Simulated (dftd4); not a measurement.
dftd4 was given this input:
```
$ dftd4 mol.xyz --func r2scan --charge 0 --json dftd4.json --noedisp --property

# file mol.xyz
7

C      0.18280234     0.89727093    -0.01314254
C      1.56614457     0.54964169    -0.02607444
Cl    -0.84113747    -0.71148995     0.01905025
H     -0.15549474     1.39958190     0.88815355
H     -0.17787732     1.37769136    -0.91768786
H      2.08091596     0.32944165     0.89042765
H      2.05811157     0.30713857    -0.94944568
```

Problem. What does this run give for the dispersion energy, partial charges in atom order?

Solution. 
The dispersion energy comes out as -0.55 kcal/mol and the partial charges in atom order is C1 -0.12, C2 -0.22, Cl3 -0.14, H4 0.11, H5 0.11, H6 0.12, H7 0.12.
